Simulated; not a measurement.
Results of a calculation; reference values are marked as such.
Species: At-. Configuration: [Rn].

Code: a radial shooting solver on a logarithmic mesh with Libxc functionals. Model: scalar-relativistic Kohn-Sham, r2SCAN, spin-polarised, spherical densities, finite nucleus; meta-GGA in the generalised Kohn-Sham scheme; Fermi nuclear charge, rms radius 5.5391 fm; hard spherical wall at 10 bohr.

Energy parts (hartree):
| part | energy |
|---|---|
| total | -22862.7877 |
| kinetic | 26102.8155 |
| electron-nucleus | -57296.1183 |
| Hartree | 8742.4334 |
| exchange-correlation | -411.9183 |

Orbitals (lengths in bohr, moments of r in powers of bohr; r(max) is where P^2 peaks):
1s: occ. 2; eigenvalue (hartree) -3526.623; r(max) 0.009301
2s: occ. 2; eigenvalue (hartree) -640.3129; r(max) 0.05431
2p: occ. 6; eigenvalue (hartree) -544.6090; r(max) 0.04555
3s: occ. 2; eigenvalue (hartree) -156.4885; r(max) 0.1532
3p: occ. 6; eigenvalue (hartree) -129.2256; r(max) 0.1540
3d: occ. 10; eigenvalue (hartree) -102.5917; r(max) 0.1258
4s: occ. 2; eigenvalue (hartree) -36.92263; r(max) 0.3434
4p: occ. 6; eigenvalue (hartree) -27.95793; r(max) 0.3633
4d: occ. 10; eigenvalue (hartree) -17.91248; r(max) 0.3683
4f: occ. 14; eigenvalue (hartree) -6.94328; r(max) 0.3284
5s: occ. 2; eigenvalue (hartree) -6.69398; r(max) 0.7372
5p: occ. 6; eigenvalue (hartree) -4.11310; r(max) 0.8197
5d: occ. 10; eigenvalue (hartree) -1.21163; r(max) 0.9635
5f: occ. 0; eigenvalue (hartree) 0.35327; r(max) 7.199
6s: occ. 2; eigenvalue (hartree) -0.46174; r(max) 1.728
6p: occ. 6; eigenvalue (hartree) -0.00526; r(max) 2.217
6d: occ. 0; eigenvalue (hartree) 0.25534; r(max) 6.405
7s: occ. 0; eigenvalue (hartree) 0.17326; r(max) 5.684

The highest occupied level is 6p at -0.143 eV. The density falls to 0.001 e/bohr^3 at r = 5.05 bohr. Summed over all electrons, <r^2> = 93.45 bohr^2, which gives a Langevin (diamagnetic) susceptibility term of -74 x 10^-6 cm^3/mol.

The calculation behind this took 0.23 s (wall time) on one thread (processor not recorded).
